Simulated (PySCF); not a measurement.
C₃H₁₂O₂Si₃.
Numbering: `[SiH3:1][O:2][SiH:3]([O:4][SiH3:5])[CH:6]1[CH2:7][CH2:8]1` (hydrogens: H9, H10, H11 on Si1; H12 on Si3; H13, H14, H15 on Si5; H16 on C6; H17, H18 on C7; H19, H20 on C8)

All values: PBE0/pcSseg-1 (PySCF, non-relativistic), on one gas-phase PBE0-D3(BJ)/def2-SVP geometry that isn't relaxed in the solvent. The solvent is an IEF-PCM continuum (cavity from Bondi-type radii × 1.2). Only the electrostatic response of the medium enters.

Gas phase at PBE0/pcSseg-1: HOMO -8.02 eV, LUMO 0.06 eV, dipole 1.00 D.

What does the continuum do to the energy, the frontier levels and the dipole at PBE0/pcSseg-1 in cyclohexane and chloroform?

```json
{"solvent": "cyclohexane", "ε": "2.017", "E(solvent) − E(gas) (kcal/mol)": "-0.71", "polarisation term (kcal/mol)": "-0.73", "distortion of the solute (kcal/mol)": "0.02", "HOMO (eV)": "-7.98", "LUMO (eV)": "0.11", "dipole (D)": "1.11"}
{"solvent": "chloroform", "ε": "4.711", "E(solvent) − E(gas) (kcal/mol)": "-1.33", "polarisation term (kcal/mol)": "-1.40", "distortion of the solute (kcal/mol)": "0.07", "HOMO (eV)": "-7.96", "LUMO (eV)": "0.14", "dipole (D)": "1.21"}
```

The first energy column is the sum of the next two and covers electrostatics alone. From cyclohexane to chloroform the lowering changes by a factor 1.87, Onsager's factor (ε − 1)/(2ε + 1) by 1.76 and ε itself by 2.3.

Which radius a makes the point-dipole formula ΔE = −[(ε − 1)/(2ε + 1)]·μ²/a³ give the value in chloroform, with the gas-phase dipole?

μ = 0.395 au and |ΔE| = 0.00211 Eh give a = 1.57 Å; the farthest nucleus lies 4.33 Å from the centroid of the nuclei, so such a sphere wouldn't even hold the nuclei. The formula assumes a rigid point dipole at the centre of a sphere.

Which IAO charges (PBE0/pcSseg-1) respond most in chloroform (means over atoms taken as equivalent)?

```json
{"atoms": "H16", "environment": "methine hydrogen", "gas (e)": "+0.156", "solvent (e)": "+0.161", "change": "+0.005"}
{"atoms": "H18/H19", "environment": "methylene hydrogen", "gas (e)": "+0.149", "solvent (e)": "+0.153", "change": "+0.004"}
{"atoms": "C7/C8", "environment": "three-membered-ring carbon", "gas (e)": "-0.269", "solvent (e)": "-0.273", "change": "-0.004"}
{"atoms": "O2/O4", "environment": "siloxane oxygen", "gas (e)": "-0.873", "solvent (e)": "-0.876", "change": "-0.003"}
{"atoms": "H12", "environment": "Si–H hydrogen", "gas (e)": "-0.159", "solvent (e)": "-0.162", "change": "-0.003"}
{"atoms": "C6", "environment": "sp3 carbon bound to silicon", "gas (e)": "-0.470", "solvent (e)": "-0.473", "change": "-0.003"}
{"atoms": "H17/H20", "environment": "methylene hydrogen", "gas (e)": "+0.141", "solvent (e)": "+0.142", "change": "+0.001"}
{"atoms": "Si1/Si5", "environment": "oxygen-bound silicon", "gas (e)": "+0.848", "solvent (e)": "+0.850", "change": "+0.002"}
{"atoms": "Si3", "environment": "oxygen-bound silicon", "gas (e)": "+1.322", "solvent (e)": "+1.320", "change": "-0.002"}
{"atoms": "H9 (×6)", "environment": "Si–H hydrogen", "gas (e)": "-0.140", "solvent (e)": "-0.139", "change": "+0.001"}
```

The run took 84 s of wall time on an Arm Neoverse N1 with one thread, shared host, and the process peaked at 1.2 GiB of memory. This is the whole shielding run at PBE0/pcSseg-1 in chloroform, SCF included.

Shape of the structure used: `[SiH3:1][O:2][SiH:3]([O:4][SiH3:5])[CH:6]1[CH2:7][CH2:8]1`: Si1–O2–Si3–O4 11°, O2–Si3–O4–Si5 -34°, O2–Si3–C6–C7 83°.
